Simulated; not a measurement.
```yaml
crystal:
  periodic: [false, false, false]
  atoms:
    - {symbol: Tm, position_ang: [0.204897, 0.899398, 0.703461]}
    - {symbol: S, position_ang: [2.804114, 0.455917, 0.579981]}
    - {symbol: C, position_ang: [1.954033, -0.801144, -0.934236]}
    - {symbol: H, position_ang: [0.818424, -0.513743, -1.094159]}
    - {symbol: H, position_ang: [2.268796, -1.452069, -0.959891]}
    - {symbol: H, position_ang: [2.560900, -0.222690, -1.825055]}
    - {symbol: S, position_ang: [-0.381859, 3.030685, -0.287763]}
    - {symbol: C, position_ang: [-1.962801, 2.348195, -1.131805]}
    - {symbol: H, position_ang: [-2.242232, 1.011282, -0.670055]}
    - {symbol: H, position_ang: [-1.826660, 2.554724, -2.002754]}
    - {symbol: H, position_ang: [-2.604953, 2.883053, -0.312198]}
    - {symbol: S, position_ang: [-1.692945, -0.930236, 0.655465]}
    - {symbol: C, position_ang: [-0.336527, -2.160865, 1.679464]}
    - {symbol: H, position_ang: [0.472712, -1.441635, 1.438082]}
    - {symbol: H, position_ang: [-0.313645, -2.745265, 1.127843]}
    - {symbol: H, position_ang: [-0.697416, -2.240949, 2.706047]}
basis:
  gaussian: {orbitals: def2-SVP, final_grid: {core_spheres: 5, valence_spheres: 4, degree: 11}, nuclear_model: gaussian}
magnetization: {spin_polarized: true, initial_magnetization: 2}
hamiltonian: {xc: {name: revPBE}, dispersion: d4}
```

```sh
$ dft run in.yaml --threads 4 --pin off --events-out ev --progress --plain --max-ram 9574MiB
```

It prints (some lines left out):

```
Functional definition: revPBE
2267 factors; their error is unknown
mean field evaluation 1: about -63369.9814 eV, gradient 8.9e2 eV
mean field evaluation 2: about -48830.5865 eV, gradient 2.5e3 eV
mean field evaluation 4: about -56725.3689 eV, gradient 2.2e3 eV
mean field evaluation 8: about -65181.7107 eV, gradient 1.7e2 eV
mean field evaluation 16: about -65285.5597 eV, gradient 1.9e0 eV
mean field evaluation 32: about -65285.4930 eV, gradient 2.0e-2 eV
mean field evaluation 64: about -65277.8330 eV, gradient 6.7e1 eV
mean field evaluation 96: about -65285.4047 eV, gradient 2.4e0 eV
mean field evaluation 128: about -65285.1250 eV, gradient 1.4e0 eV
mean field evaluation 160: about -65285.4338 eV, gradient 1.0e-2 eV
mean field evaluation 192: about -65285.4519 eV, gradient 2.5e0 eV
mean field -65285.49283996 eV, -2399.1976097722 hartree, gradient 2.6e-6 eV, S^2 2.001811; 10 other end points of the search recorded, 0 dependent functions left out
reference -65285.49294128 eV, -2399.1976134954 hartree; 59, 57 occupied and 163, 165 virtual orbitals, 2267 factors
Total energy: -65286.69009259 eV, -2399.2416079947 hartree
```

Hardware: 4 threads of Arm Neoverse V1 on a shared host. Wall time 2 min, peak host memory 1 GiB.

In the def2 sets Tm takes a core potential; there is no spin–orbit coupling. With an open 4f shell the SCF may have ended on a state above the lowest.
